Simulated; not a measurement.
```yaml
crystal:
  periodic: [false, false, false]
  atoms:
    - {symbol: O, position_ang: [-0.688962, -1.691254, -0.866679]}
    - {symbol: C, position_ang: [-0.105667, -0.733456, -0.484109]}
    - {symbol: N, position_ang: [0.724880, -0.273572, 0.401655]}
    - {symbol: Sb, position_ang: [0.276654, 1.494236, -0.653381]}
    - {symbol: H, position_ang: [0.971118, -0.697638, 1.289371]}
    - {symbol: H, position_ang: [-1.135822, 1.837583, 0.266944]}
basis:
  gaussian: {orbitals: "6-311G**"}
magnetization: {spin_polarized: true, initial_magnetization: 0}
hamiltonian: {xc: {name: wB97X-V}}
output: {forces: true}
```

```sh
$ dft run in.yaml --threads 2 --pin off --events-out ev --progress --plain --max-ram 4352MiB
```

Task: How does the program answer? (An estimate is asked.)

Result: The calculation gave: The program refused the input.
```
Error: <dir> can't be read: No such file or directory (os error 2)
```
